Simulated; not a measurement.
Input:

Input:
```yaml
crystal:
  periodic: [false, false, false]
  atoms:
    - {symbol: Se, position_ang: [0.01926114, -0.01724611, 0.40055910]}
    - {symbol: F, position_ang: [0.64744174, 1.14626581, -0.74154371]}
    - {symbol: F, position_ang: [-0.72020603, -1.08111382, -0.77167957]}
basis:
  gaussian:
    orbitals: def2-TZVPD
hamiltonian:
  xc: {name: SVWN5}
magnetization: {spin_polarized: true, initial_magnetization: 2}
```

Problem. Predict the final energy.

Solution. -2596.56250 Eh (SVWN5/def2-TZVPD). The basis has 137 functions.

This state (charge 0, triplet) is run at the relaxed geometry of the species with charge 0 and multiplicity 1, and is a spin state other than that species' own.
